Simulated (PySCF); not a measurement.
# Cf⁸⁸⁺ (californium, charge +88): Hartree-Fock from Schrödinger to Dirac-Coulomb-Breit

Occupied: 1s1/2, 2s1/2, 2p1/2, 2p3/2. Hartree-Fock calculated with PySCF 2.14 in an uncontracted even-tempered set (15 s from 29 bohr⁻², ratio 2.7; 14 p from 35 bohr⁻², ratio 2.7), Gaussian nucleus throughout. NR is non-relativistic, sf-X2C the spin-free one-electron X2C Hamiltonian, X2C adds the bare one-electron spin-orbit term, X2C-SNSO screens it by Boettger's factors, DC is four-component Dirac-Coulomb, and the Gaunt and Breit terms are added at first order (total energies over the DC spinors, levels after relaxing the spinors in that mean field). QED terms are absent. Levels marked empty are virtual spinors of this ion.

```tsv
Hamiltonian	E (hartree)	E − E(DC) (hartree)	CPU seconds
NR	-18361.8296	2744.7673	0.18
sf-X2C	-20986.5546	120.0422	0.14
X2C	-21094.3979	12.1989	0.14
X2C-SNSO	-21089.2942	17.3027	0.14
DC	-21106.5968	0.0000	7
DC+Gaunt	-21069.6009	36.9959	12
DC+Breit	-21072.6258	33.9710	36
```

```
   level (eV)         NR     sf-X2C        X2C   X2C-SNSO         DC   DC+Gaunt   DC+Breit
        1s1/2  -124349.3  -145515.8  -145423.0  -145427.4  -145672.3  -145058.7  -145097.0
        2s1/2   -28937.5   -35270.6   -35247.0   -35248.1   -35291.4   -35216.7   -35222.7
        2p1/2   -28423.3   -30422.5   -34605.1   -34486.4   -34533.0   -34403.4   -34414.1
        2p3/2   -28423.3   -30422.5   -29041.8   -29067.5   -29092.0   -29017.6   -29028.8
3s1/2 (empty)   -12254.5   -14300.1   -14295.8   -14296.0   -14306.6   -14286.1   -14288.8
3p1/2 (empty)   -12090.2   -12923.1   -14071.4   -14039.7   -14052.3   -14018.5   -14022.6
3p3/2 (empty)   -12090.2   -12923.1   -12530.0   -12537.4   -12542.7   -12522.9   -12527.0
```

```
interval (eV)   X2C  X2C-SNSO    DC  DC+Gaunt  DC+Breit
2p3/2 − 2p1/2  5563      5419  5441      5386      5385
3p3/2 − 3p1/2  1541      1502  1510      1496      1496
```

Weight of the small component: 1s1/2 0.148, 2s1/2 0.0361, 2p1/2 0.0361, 2p3/2 0.0301, 3s1/2 0.0144, 3p1/2 0.0143, 3p3/2 0.0127.

Koopmans' value for the highest occupied level at DC+Breit: 29028.8 eV, against an ionisation energy of 29000 ± 300 eV (theoretical estimate listed by NIST; NIST Atomic Spectra Database, ionization energies); the former lacks relaxation, correlation, QED and recoil.

The whole ladder took 57 s of wall time on 1 thread of Intel(R) Xeon(R) 6975P-C (shared host), launched as `OMP_NUM_THREADS=1 python relrun2.py TASK.json OUT` (a driver that calls PySCF for each Hamiltonian).
